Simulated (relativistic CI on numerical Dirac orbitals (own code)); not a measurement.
Radial parameters of Fl⁹²⁺

Computed by Dirac-Coulomb-Breit CI, separate exchange-only KLI orbitals for each configuration, QED by a radiative potential, unscaled Slater integrals (own radial code, finite nucleus).

Slater integrals F^k, G^k are unscaled and averaged over j, outside the closed core [Ne]; ζ comes from projecting the Hamiltonian with its Breit term on Σ l·s of the shell.

- 3s2.3p6.3d4: F^2(3d,3d) = 1.0258e+06, F^4(3d,3d) = 662260, ζ(3d) = 1.7663e+06 cm⁻¹; <r>(3d) = 0.0993, <r^2>(3d) = 0.01143 (bohr units).
- 3s2.3p5.3d5: ζ(3p) = 1.6998e+07, F^2(3d,3d) = 1.0253e+06, F^4(3d,3d) = 661920, F^2(3p,3d) = 902020, G^1(3p,3d) = 965610, G^3(3p,3d) = 638120, ζ(3d) = 1.7596e+06 cm⁻¹; <r>(3p) = 0.1062, <r^2>(3p) = 0.01331, <r>(3d) = 0.09934, <r^2>(3d) = 0.01144 (bohr units).
- 3s2.3p4.3d6: F^2(3p,3p) = 874930, ζ(3p) = 1.7002e+07, F^2(3d,3d) = 1.0247e+06, F^4(3d,3d) = 661550, F^2(3p,3d) = 901820, G^1(3p,3d) = 965720, G^3(3p,3d) = 638090, ζ(3d) = 1.7529e+06 cm⁻¹; <r>(3p) = 0.1062, <r^2>(3p) = 0.01331, <r>(3d) = 0.09938, <r^2>(3d) = 0.01145 (bohr units).

**Question.** Give the Racah parameters of the d shell in 3s2.3p6.3d4.

**Answer.** B = F²/49 − 5F⁴/441 = 13425 cm⁻¹ and C = 35F⁴/441 = 52561 cm⁻¹.

Averages of the first 10 configurations, taken without configuration mixing, which lowers the lowest level and can move excited configurations by several eV; other configurations of the list can lie among them:

| Configuration | Parity | States | Average energy above the lowest level (eV) |
| --- | --- | --- | --- |
| 3s2.3p6.3d4 | even | 210 | 1325.6 |
| 3s2.3p5.3d5 | odd | 1512 | 3270.0 |
| 3s2.3p4.3d6 | even | 3150 | 5229.2 |
| 3s.3p6.3d5 | even | 504 | 5826.1 |
| 3p6.3d6 | even | 210 | 10347.7 |
| 3s2.3p6.3d3.4s | even | 240 | 6086.6 |
| 3s.3p5.3d6 | odd | 2520 | 7767.7 |
| 3s2.3p6.3d3.4p | odd | 720 | 7071.5 |
| 3s2.3p6.3d3.4d | even | 1200 | 7841.5 |
| 3s2.3p5.3d4.4s | odd | 2520 | 8016.8 |

Run time: the calculation behind this took 1.9 s of wall time on one thread (processor not recorded).
